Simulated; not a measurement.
Program: an electronic-structure code.

The input (input.yaml):

```yaml
crystal:
  periodic: [false, false, false]
  atoms:
    - { symbol: Si, position_ang: [-0.35007, 0.243215, -0.193625] }
    - { symbol: H, position_ang: [-0.456482, 0.506437, 1.293382] }
    - { symbol: H, position_ang: [1.048387, 0.251529, -0.721936] }
    - { symbol: O, position_ang: [-1.133102, 1.471957, -1.063269] }
    - { symbol: H, position_ang: [-2.015213, 1.710581, -0.721686] }
    - { symbol: O, position_ang: [-0.946499, -1.319807, -0.523753] }
    - { symbol: H, position_ang: [-1.701074, -1.576296, 0.039451] }
    - { symbol: P, position_ang: [1.914731, -3.06194, 1.371604] }
    - { symbol: H, position_ang: [0.761655, -2.699431, 0.577959] }
    - { symbol: H, position_ang: [2.788704, -2.225775, 0.578563] }
    - { symbol: H, position_ang: [1.667263, -1.99837, 2.32071] }
basis:
  gaussian: { orbitals: cc-pVDZ }
hamiltonian:
  xc: pbe
  dispersion: d4
neb:
  order_check: false
  images: 5
  f_tol: 0.05
  max_iterations: 6
  final_atoms:
    - { symbol: H, position_ang: [0.58449783, 0.65898528, 3.29495853] }
    - { symbol: H, position_ang: [1.44535745, -2.97037541, -0.40066229] }
    - { symbol: H, position_ang: [0.22239911, -2.46310672, 1.22450187] }
    - { symbol: P, position_ang: [1.4224432, -1.93243597, 0.60877483] }
    - { symbol: H, position_ang: [-1.15588698, -2.16926221, -1.41906906] }
    - { symbol: O, position_ang: [-0.84219845, -1.3144158, -1.77169772] }
    - { symbol: H, position_ang: [-1.24314427, 0.2386512, 0.8810806] }
    - { symbol: O, position_ang: [-0.57878266, 0.63210056, 0.28274291] }
    - { symbol: H, position_ang: [1.09139103, 0.34186215, -1.58236889] }
    - { symbol: H, position_ang: [0.42040197, 0.78218706, 2.55183991] }
    - { symbol: Si, position_ang: [0.21182178, -0.50209014, -0.71270068] }
  initial_path: idpp
```

Command:

```bash
$ dft run input.yaml --threads 2 --pin off --max-ram 3072MiB --backend cpu --events-out ev --progress --plain --runs-dir out
```

Problem. What does the program answer?

Solution. The input was rejected before any iteration.

```
Error: 4 input errors — fix all and re-run
  1. invalid value for `neb.final_atoms`: atom 0 is H but atom 0 of crystal.atoms is Si — the final endpoint must list the same atoms in the same order
  2. invalid value for `neb.final_atoms`: atom 3 is P but atom 3 of crystal.atoms is O — the final endpoint must list the same atoms in the same order
  3. invalid value for `neb.final_atoms`: atom 7 is O but atom 7 of crystal.atoms is P — the final endpoint must list the same atoms in the same order
  4. invalid value for `neb.final_atoms`: atom 10 is Si but atom 10 of crystal.atoms is H — the final endpoint must list the same atoms in the same order
```

The PBE-D4/cc-pVDZ path search behind this (11 atoms in its input) lasted 0.02 s of wall time on 2 threads of Arm Neoverse V2. The host was shared, and the program was a development build.
